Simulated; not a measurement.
All-electron atom: the mendelevium ion Md3+ in [Xe] 4f14 5d10 5f12.5 6s1.5 6p6 (fractional occupations, a model configuration).

Calculated with a radial shooting solver on a logarithmic mesh with Libxc functionals: Dirac Kohn-Sham, BP86, spin-unpolarised, spherical densities, finite nucleus; open shells fill j = l - 1/2 first; Fermi nuclear charge, rms radius 5.89 fm (estimated from 0.836 A^(1/3) + 0.57 fm).

Energy parts (eV):
total: -974486.34
kinetic: 1263258.31
electron-nucleus: -2577923.25
Hartree: 355808.05
exchange-correlation: -15629.44

Orbitals (lengths in bohr, moments of r in powers of bohr; <r^-3> diverges for s and p1/2):
| orbital | occ. | eigenvalue (eV) | <r^-3> | <1/r> |
|---|---|---|---|---|
| 1s1/2 | 2 | -145808.3 | - | 146.4 |
| 2s1/2 | 2 | -28272.81 | - | 37.90 |
| 2p1/2 | 2 | -27401.23 | - | 37.99 |
| 2p3/2 | 4 | -21241.02 | 49890 | 25.42 |
| 3s1/2 | 2 | -7362.673 | - | 13.61 |
| 3p1/2 | 2 | -6952.692 | - | 13.55 |
| 3p3/2 | 4 | -5499.108 | 12900 | 10.21 |
| 3d3/2 | 4 | -4853.129 | 2318 | 10.11 |
| 3d5/2 | 6 | -4576.072 | 1679 | 9.509 |
| 4s1/2 | 2 | -1993.353 | - | 5.839 |
| 4p1/2 | 2 | -1800.959 | - | 5.737 |
| 4p3/2 | 4 | -1404.647 | 3585 | 4.594 |
| 4d3/2 | 4 | -1100.943 | 616.8 | 4.421 |
| 4d5/2 | 6 | -1030.999 | 433.0 | 4.209 |
| 4f5/2 | 6 | -630.8551 | 112.9 | 3.973 |
| 4f7/2 | 8 | -611.3103 | 104.2 | 3.894 |
| 5s1/2 | 2 | -481.7164 | - | 2.656 |
| 5p1/2 | 2 | -401.5029 | - | 2.546 |
| 5p3/2 | 4 | -297.9842 | 929.8 | 2.105 |
| 5d3/2 | 4 | -180.5355 | 137.7 | 1.887 |
| 5d5/2 | 6 | -165.2710 | 94.62 | 1.800 |
| 5f5/2 | 6 | -36.3931 | 13.67 | 1.297 |
| 5f7/2 | 6.5 | -34.1462 | 12.20 | 1.257 |
| 6s1/2 | 1.5 | -91.0130 | - | 1.108 |
| 6p1/2 | 2 | -66.7001 | - | 0.9895 |
| 6p3/2 | 4 | -50.1372 | 138.8 | 0.8049 |
| 6d3/2 | 0 | -24.2782 | 11.09 | 0.5687 |
| 6d5/2 | 0 | -23.0774 | 7.405 | 0.5413 |
| 7s1/2 | 0 | -24.5541 | - | 0.4433 |

The highest occupied level is 5f7/2 at -34.146 eV. Summed over all electrons, <r^2> = 47.62 bohr^2, which gives a Langevin (diamagnetic) susceptibility term of -37.7 x 10^-6 cm^3/mol.

The run behind this needed 0.21 s of wall time on one thread of Arm Neoverse V2. The host was shared with other jobs, which can slow a run.
